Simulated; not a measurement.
Results of a calculation; reference values are marked as such.
Q: Species: the actinium ion Ac2+. Configuration: [Rn] 6d1 (not the ground configuration). Level of theory: Dirac Kohn-Sham, BLYP, spin-unpolarised, spherical densities, finite nucleus; open shells fill j = l - 1/2 first; Fermi nuclear charge, rms radius 5.6697 fm (a radial shooting solver on a logarithmic mesh with Libxc functionals). Some entries of the table are withheld. Estimate them.

orbital  occ.  eigenvalue (Ry)  r(max) (bohr)
1s1/2       2        -7848.060       0.008617
2s1/2       2        -1448.158        0.05105
2p1/2       2        -1396.124            (1)
2p3/2       4        -1157.231            (2)
3s1/2       2        -361.7124            (3)
3p1/2       2        -337.8157         0.1334
3p3/2       4        -283.2718         0.1504
3d3/2       4        -244.5137         0.1160
3d5/2       6        -233.2581         0.1206
4s1/2       2        -90.50003         0.3210
4p1/2       2        -79.79876         0.3172
4p3/2       4        -65.82517         0.3507
4d3/2       4        -48.52530         0.3393
4d5/2       6        -45.93450         0.3491
4f5/2       6        -23.26228         0.2999
4f7/2       8        -22.60982         0.3042
5s1/2       2        -20.09972         0.6751
5p1/2       2        -16.06313         0.6976
5p3/2       4        -12.92412         0.7698
5d3/2       4         -7.02209         0.8440
5d5/2       6         -6.56785         0.8686
6s1/2       2         -3.85646          1.464
6p1/2       2         -2.73297          1.610
6p3/2       4         -2.23193          1.804
6d3/2       1         -0.99319          2.467
6d5/2       0         -0.95441          2.559

A: 
(1) 2p1/2 r(max) (bohr): 0.03671
(2) 2p3/2 r(max) (bohr): 0.04526
(3) 3s1/2 r(max) (bohr): 0.1439

The run behind this took 0.19 s of wall time on one thread (processor not recorded).
